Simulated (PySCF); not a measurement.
Isomers of C5H10O3. Theory: TDDFT PBE0/def2-SVPD, vertical, gas phase, core orbitals frozen in the response (PySCF 2.14.0, density-fitted response routines). Geometries: GFN2-xTB; one conformer of each isolated species. Triplets are in the Tamm–Dancoff approximation.

A. `COC(=O)CCOC`
B. `C1O[C@@H]([C@@H](O1)OC)C`
C. `COCOCC(C)=O`
D. `COCC1OCCO1`

Lowest singlet levels (six at most, fewer where fewer were computed) with oscillator strengths:

1. 6.71 eV (f 0.000); 7.13 eV (f 0.028); 7.33 eV (f 0.008); 7.53 eV (f 0.000); 7.64 eV (f 0.015); 7.68 eV (f 0.006); T1 6.62 eV
2. 6.02 eV (f 0.001); 6.76 eV (f 0.003); 7.02 eV (f 0.018); 7.54 eV (f 0.007); 7.62 eV (f 0.015); 8.04 eV (f 0.008); T1 5.46 eV
3. 4.39 eV (f 0.000); 6.48 eV (f 0.011); 6.75 eV (f 0.009); 6.91 eV (f 0.028); 7.40 eV (f 0.004); 7.63 eV (f 0.014); T1 3.82 eV
4. 7.13 eV (f 0.009); 7.59 eV (f 0.013); 7.77 eV (f 0.013); 7.84 eV (f 0.012); 7.96 eV (f 0.003); 8.00 eV (f 0.027); T1 7.01 eV

**Question.** Match each spectrum to its molecule.

**Answer.** 1 = D, 2 = A, 3 = C, 4 = B.
- A: S1 at 6.02 eV, HOMO-1→LUMO (98%); Löwdin shares by element: HOMO oxygen 59% or more, carbon 20% or more, hydrogen 5% or more (atoms not listed hold the other 16%); LUMO carbon 46% or more, oxygen 43% or more; HOMO -7.54 and LUMO 0.19 eV; point group Cs.
- B: S1 at 7.13 eV, HOMO→LUMO (92%); Löwdin shares by element: HOMO oxygen 55% or more, carbon 12% or more, hydrogen 8% or more (atoms not listed hold the other 25%); LUMO carbon 31% or more, hydrogen 8% or more (atoms not listed hold the other 61%); HOMO -7.60 and LUMO 0.63 eV.
- C: S1 at 4.39 eV, HOMO→LUMO (98%); S1 has the pattern of n→π* at C=O; HOMO -7.41 and LUMO -0.73 eV.
- D: S1 at 6.71 eV, HOMO→LUMO (93%); Löwdin shares by element: HOMO oxygen 56%, carbon 11% or more (atoms not listed hold the other 34%); LUMO carbon 32% or more, hydrogen 17% or more (atoms not listed hold the other 51%); HOMO -7.07 and LUMO 0.67 eV.

Without π bonds the low states may be Rydberg-like; a valence basis with one diffuse set may place them up to an eV too high.

Run times: 4 timed runs behind this (TDDFT PBE0/def2-SVPD; inputs of 18 atoms) took 53 to 78 s of wall time each, on one thread of various Arm Neoverse and Intel Xeon processors. The hosts were shared, so the times are rough.
